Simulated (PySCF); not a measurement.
CH6GaNO2

CH6GaNO2 is a small molecule, neutral, singlet. The structure, one conformer, was relaxed in the gas phase by PBE0-D3(BJ)/def2-SVP. No frequency run checks that it is a minimum.

SMILES: C[NH][Ga]([OH])[OH]

```
atom   x (Å)   y (Å)   z (Å)
  O1  -0.557  -1.991  -0.717
 Ga2   0.652  -0.705  -0.506
  O3   2.294  -1.019  -1.129
  N4   0.125   0.809   0.322
  C5  -1.205   1.050   0.830
  H6  -0.207  -2.767  -1.166
  H7   2.917  -0.297  -1.000
  H8   0.772   1.573   0.467
  H9  -1.838   0.166   0.658
 H10  -1.216   1.247   1.918
 H11  -1.705   1.904   0.335
```

Shieldings: GIAO PBE0/pcSseg-2. Shifts are against computed references at the same level: C TMS (σ 184.1 ppm), H TMS (σ 31.24 ppm). Core levels by delta-SCF with SCAN, pcX-2 on the ionised atom and pcseg-1 elsewhere, spin-free X2C; from the vacuum level, for chosen atoms.

Task: Give the NMR and core-level values of the distinct atoms.

Result: 
```csv
atoms,bonded to,σ (ppm),δ (ppm),core level (eV)
O1,1 Ga + 1 H,314.5,-,1s 537.82
Ga2,1 N + 2 O,1426.0,-,-
O3,1 Ga + 1 H,301.7,-,1s 537.83
N4,1 C + 1 Ga + 1 H,233.4,-,1s 404.40
C5,1 N + 3 H,149.5,34.6,1s 291.57
H6,1 O,30.36,0.89,-
H7,1 O,30.50,0.74,-
H8,1 N,30.72,0.53,-
H9 H10 H11,1 C,28.31,2.93,-
```

Values are those of this one static structure, with the three H of a rotating XH3 group averaged; atoms that internal rotation interchanges would show their mean in an NMR spectrum.

Task: By CAM-B3LYP/def2-SVPD (TDDFT singlets, Tamm-Dancoff triplets, ionisation by delta-SCF), where does absorption start, and what does vertical ionisation take?

Result: The lowest singlet lies at 5.07 eV (f 0.009), the strongest of the first 6 at 7.43 eV (f 0.139), the lowest triplet at 4.73 eV; vertical ionisation takes 9.14 eV.

Shieldings and excitations lack spin-orbit coupling, which matters at and next to atoms heavier than Zn.

Cost: 3 timed runs behind this (inputs of 11 atoms) took 16 to 44 s of wall time each, on one thread of Intel Xeon 6975P-C. For example: PBE0/pcSseg-2 NMR shielding, 33 s; TDDFT CAM-B3LYP/def2-SVPD, 44 s. Each time covers all that its run computed. The hosts were shared with other jobs.
